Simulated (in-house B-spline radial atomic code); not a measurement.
Atomic self-consistent-field run: Fm II (Fm+) (with a hole in an inner shell). Method: Dirac-Kohn-Sham PBE, spherical fractional occupations, Fermi nucleus of rms radius 5.88517 fm. Calculated with an all-electron radial atomic-structure program (B-spline basis).

In the input, a minus or plus after the letter marks the j = l - 1/2 or j = l + 1/2 subshell.

Command:
```bash
python run_scf.py task.json out
```
Settings (nuclear radius in fm, mass in u):
```
Z                100
configuration    1s2 2s2 2p6 3s2 3p6 3d10 4s2 4p6 4d10 4f14 5s2 5p6 5d10 5f12 6s2 6p-2 6p+3 7s2
hamiltonian      dirac
method           pbe,pbe
spin_polarised   False
nucleus          fermi
rms_radius       5.88517
atomic_mass      257.09511
speed_of_light   137.035999084
```

Output (hartree, bohr):
```
 radial grid: 80 intervals, B-splines of order 8, outer radius 60 bohr

 iter        energy (Eh)    residual
    1      -34877.378107    2.26e+00
    2      -34879.599209    2.62e-01
    3      -34880.103385    7.53e-02
    4      -34880.162016    3.39e-02
    5      -34880.132391    3.16e-02
    6      -34880.160629    1.83e-02
    7      -34880.174717    2.35e-03
    8      -34880.174937    8.99e-05
    9      -34880.174937    2.40e-06
   10      -34880.174937    1.58e-07

 total energy                    -34880.17494
 kinetic                           44890.1588
 electron-nucleus                 -92031.3124
 Hartree                           12821.5091
 exchange-correlation               -560.5304

 first-order corrections (not in the total)
   Gaunt                            57.2894
   retardation                      -5.9732
   frequency dependence             -1.4913
   self-energy                      49.3140
   Uehling                         -14.1188
   Wichmann-Kroll                    0.8194
   recoil                            0.0402

 orbital      occ     eigenvalue          <r>       <r^2>       <1/r>     <1/r^2>     <1/r^3>       r_max    small
 1s1/2      2.000     -5223.8397    0.0120081   0.0002052     143.417     60495.8           -    0.006921  1.55e-01
 2s1/2      2.000     -1008.2714    0.0494812  0.00297721      37.024     10447.1           -     0.04254  3.72e-02
 2p1/2      2.000      -976.6716    0.0395026  0.00200439     37.0981      3470.3           -     0.02952  3.75e-02
 2p3/2      4.000      -761.8269    0.0508874  0.00315969     25.1192     869.921     48057.1     0.03955  3.05e-02
 3s1/2      2.000      -261.3392      0.12941   0.0193427     13.3236     2510.83           -      0.1207  1.29e-02
 3p1/2      2.000      -246.5292     0.120834   0.0171851     13.2562     872.699           -       0.111  1.29e-02
 3p3/2      4.000      -195.9553     0.141185   0.0232069     10.0731     222.203     12378.9      0.1307  1.09e-02
 3d3/2      4.000      -172.6025      0.12112   0.0172224     9.97737     126.052     2220.94     0.09983  1.07e-02
 3d5/2      6.000      -162.8840     0.126969   0.0187981      9.3964     108.686     1619.74      0.1049  1.03e-02
 4s1/2      2.000       -69.9215     0.279181   0.0881766     5.71659     707.434           -      0.2676  4.85e-03
 4p1/2      2.000       -62.9998     0.275984   0.0868912      5.6134      244.19           -      0.2626  4.75e-03
 4p3/2      4.000       -49.2720     0.314733    0.112542     4.52435     63.2623      3419.3      0.2998  3.95e-03
 4d3/2      4.000       -38.3309     0.308393     0.10955     4.35164     34.6677     586.564      0.2864  3.74e-03
 4d5/2      6.000       -35.8933     0.319483    0.117336     4.14677     29.9655     414.918      0.2967  3.55e-03
 4f5/2      6.000       -21.4752     0.302213    0.106153     3.90845     18.4172     107.626      0.2476  3.21e-03
 4f7/2      8.000       -20.7982     0.307512    0.109754     3.83158     17.6179     99.5026       0.252  3.13e-03
 5s1/2      2.000       -16.3201     0.567685    0.360569     2.59465     196.113           -      0.5444  1.68e-03
 5p1/2      2.000       -13.4547     0.584417     0.38386     2.48431     65.1277           -      0.5552  1.58e-03
 5p3/2      4.000        -9.9038     0.666026    0.498161      2.0659     17.0264     878.281      0.6293  1.28e-03
 5d3/2      4.000        -5.7066     0.728379    0.602772     1.84613     8.34412     129.074       0.666  1.06e-03
 5d5/2      6.000        -5.1820     0.756335    0.649994     1.76328     7.18077     89.4256      0.6892  9.90e-04
 5f5/2      5.143        -0.6150      1.07926     1.42958     1.24152     2.69658     12.3238      0.8176  5.29e-04
 5f7/2      6.857        -0.5417      1.11842     1.54602     1.20122     2.51266     10.9656      0.8352  5.00e-04
 6s1/2      2.000        -2.5834      1.25099     1.74974     1.07851     39.5033           -       1.142  4.07e-04
 6p1/2      2.000        -1.7270      1.38957     2.17387    0.958589     11.2395           -       1.235  3.27e-04
 6p3/2      3.000        -1.1735         1.66      3.1101    0.777149     2.69569     126.391        1.45  2.26e-04
 7s1/2      2.000        -0.4037      3.32564     12.3946    0.377396       4.538           -       2.923  5.43e-05
```

Time taken, with all properties: 1.5 s on 1 thread of AMD EPYC 7R13 Processor, on a shared host.

For the Dirac Hamiltonian the kinetic term is c α·p + (β - 1)c².
